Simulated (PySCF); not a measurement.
Cl2Ge, charge +1, doublet, at a GFN2-xTB geometry (a state made from the parent by changing its charge; the spin is typed, not shown lowest); PySCF with HF/STO-3G.

Starting point, a job that works:

Here is a job for PySCF.
```python
from pyscf import gto, scf

mol = gto.Mole()
mol.atom = '''
    Ge   -0.000247   -0.007116    0.537001
    Cl    1.142035    1.439065   -0.485908
    Cl   -1.141571   -1.425671   -0.524917
'''
mol.basis = 'sto-3g'
mol.charge = 1
mol.spin = 1
mol.verbose = 5
mol.build()

mf = scf.UHF(mol)
mf.kernel()
mf.analyze()
```

It converges to -2960.72351 Eh.

Edit:
```diff
 mol.basis = 'sto-3g'
-mol.charge = 1
+mol.charge = 2
 mol.spin = 1
```

Task: Predict the outcome of the edited job.

Result: The charge was typed as 2. The program stops before any SCF cycle: `RuntimeError: Electron number 64 and spin 1 are not consistent`.

Edit:
```diff
 mol.spin = 1
+mol.max_memory = 4
 mol.build()
```

Task: What does the program do after this edit?

Result: max_memory was typed in GB, but PySCF reads MB. The program accepts it and gives the same energy as the correct input, -2960.72351 Eh, so here the slip does no harm.

Edit:
```diff
 mol.atom = '''
-    Ge   -0.000247   -0.007116    0.537001
-    Cl    1.142035    1.439065   -0.485908
-    Cl   -1.141571   -1.425671   -0.524917
+Ge   -0.00024667   -0.00711576    0.53700100
+Cl    1.14203502    1.43906514   -0.48590803
+CI   -1.14157070   -1.42567077   -0.52491738
 '''
```

Task: What does the program do after this edit?

Result: The element symbol of atom 3 was typed as CI. The program stops before any SCF cycle: `RuntimeError: Unsupported atom symbol CI`.

Edit:
```diff
 '''
-mol.basis = 'sto-3g'
+mol.basis = 'st-3g'
 mol.charge = 1
```

Task: What does the program do after this edit?

Result: The basis name is misspelt as st-3g. The program stops before any SCF cycle: `pyscf.lib.exceptions.BasisNotFoundError: st-3g`.
